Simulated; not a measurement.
Hf(C5H4Me)2(CCH)2 (C16H16Hf), relaxed as a singlet with RKS PBE-D4/def2-SVP, starting from the GFN2-xTB geometry. Force threshold 0.03 eV/Å.

In the def2 sets Hf takes a core potential; there is no spin–orbit coupling.

Start:

Cartesian coordinates in Å:
```
Hf 0.292 -0.077 -0.206
C -1.963 -0.404 -1.553
C -2.241 0.272 -2.864
C -1.367 -1.670 -1.380
C -1.334 -1.963 0.003
C -1.915 -0.869 0.688
C -2.308 0.085 -0.279
H -2.240 1.354 -2.744
H -3.218 -0.025 -3.250
H -1.489 0.002 -3.604
H -1.107 -2.353 -2.177
H -1.111 -2.931 0.432
H -2.215 -0.861 1.728
H -2.883 0.979 -0.086
C 1.230 0.336 2.162
C 0.600 1.259 3.168
C 0.929 -1.035 1.986
C 1.857 -1.575 1.056
C 2.736 -0.538 0.679
C 2.343 0.635 1.345
H 0.494 2.265 2.765
H 1.224 1.322 4.062
H -0.381 0.898 3.472
H 0.275 -1.614 2.625
H 2.001 -2.627 0.847
H 3.615 -0.649 0.062
H 2.864 1.579 1.321
C 1.346 -0.397 -2.089
C 1.906 -0.497 -3.156
H 2.404 -0.608 -4.081
C 0.006 2.087 -0.229
C -0.116 3.285 -0.322
H -0.233 4.335 -0.381
```

| step | energy (eV) | largest force component (eV/Å) | SCF passes |
| --- | --- | --- | --- |
| 1 | -18125.0454 | 2.035 | 26 |
| 2 | -18125.5536 | 0.445 | 28 |
| 3 | -18125.6096 | 0.251 | 28 |
| 4 | -18125.6255 | 0.092 | 23 |
| 5 (rejected) | -18125.6243 | 0.099 | 23 |
| 6 | -18125.6276 | 0.040 | 24 |
| 7 | -18125.6284 | 0.015 | 23 |

Force components are those of the run's own axes.

End:

```tsv
atom	x (Å)	y (Å)	z (Å)
Hf1	0.2566	-0.1531	-0.1342
C2	-1.8923	-0.3815	-1.5210
C3	-2.0495	0.3602	-2.8149
C4	-1.3501	-1.6965	-1.3537
C5	-1.3837	-2.0322	0.0303
C6	-1.9527	-0.9236	0.7349
C7	-2.2699	0.0842	-0.2224
H8	-2.0024	1.4546	-2.6528
H9	-3.0273	0.1261	-3.2875
H10	-1.2485	0.0844	-3.5279
H11	-0.9572	-2.3256	-2.1610
H12	-1.0471	-2.9780	0.4730
H13	-2.1374	-0.8671	1.8149
H14	-2.7113	1.0637	-0.0053
C15	1.2154	0.3231	2.1844
C16	0.5461	1.2744	3.1328
C17	0.9950	-1.0851	2.0874
C18	1.8716	-1.6190	1.0925
C19	2.6535	-0.5415	0.5779
C20	2.2398	0.6511	1.2355
H21	0.3887	2.2638	2.6613
H22	1.1697	1.4233	4.0403
H23	-0.4384	0.8925	3.4677
H24	0.2834	-1.6588	2.6947
H25	1.9415	-2.6703	0.7853
H26	3.4121	-0.6153	-0.2087
H27	2.6251	1.6599	1.0455
C28	1.2849	-0.4923	-2.0631
C29	1.8313	-0.5998	-3.1716
H30	2.3157	-0.6768	-4.1373
C31	-0.0491	2.0410	-0.1858
C32	-0.1970	3.2704	-0.2636
H33	-0.3163	4.3437	-0.3478
```

By distances, no bond broke or formed. The bond that changes most is Hf1–C20, from 2.67 to 2.54 Å (atoms count from 1).

No frequencies were taken in this run, so the end may be a saddle point.

Hardware: 2 threads of AMD EPYC 7R13 on a shared host and a share (18 GiB) of an NVIDIA H100 80GB HBM3. Wall time 29 s.
